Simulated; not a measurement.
Trial structure: S7, start arrangement: capped octahedron.

```xyz
7

S      0.0000     0.0000     2.1057
S      1.1820     0.0000     0.4884
S     -0.5910     1.0236     0.4884
S     -0.5910    -1.0236     0.4884
S      0.5910     1.0236    -1.1903
S     -1.1820     0.0000    -1.1903
S      0.5910    -1.0236    -1.1903
```
Charge 0, spin multiplicity 1.

Task: Does this structure survive relaxation with PBE0-D3(BJ)/def2-TZVP, restricted, and what comes out?

Result: After 18 energy evaluations the energy has fallen by 20.83 eV and the atoms rearrange to a network that is three-dimensional, 7 bonds (1 S with 1 neighbour, 5 S with 2 neighbours, 1 S with 3 neighbours). Against the start: No longer counted as bonds: S1–S2 (2.00 → 3.21 Å), S1–S3 (2.00 → 3.21 Å), S2–S3 (2.05 → 3.29 Å), S2–S5 (2.05 → 3.22 Å), S3–S5 (2.05 → 3.22 Å), S4–S6 (2.05 → 3.24 Å), S4–S7 (2.05 → 3.24 Å), S6–S7 (2.05 → 3.17 Å). The end point (Cs): minimum.

Final geometry:
```xyz
7

S     -0.2009    -0.3525     3.1128
S      1.6061    -0.4829     0.4638
S     -1.2921     1.0739     0.4534
S     -0.3905    -0.7183     1.2408
S      0.4325     0.7901    -2.2483
S     -1.4760     0.5956    -1.5162
S      1.3208    -0.9059    -1.5063
```

Another start of this set ends 0.70 eV lower at this level (s1ssssss1; Cs). The multiplicity was held at 1; other spin states were not compared, and one may lie lower. Bonds are judged by distance (1.2 times the sum of covalent radii, 1.32 for bridging hydrogen, 1.5 where pieces are held stiffly; atoms across a flat four-ring of two O, N, S or halogen bridges, and doubly bridged s-block atoms, are not joined).
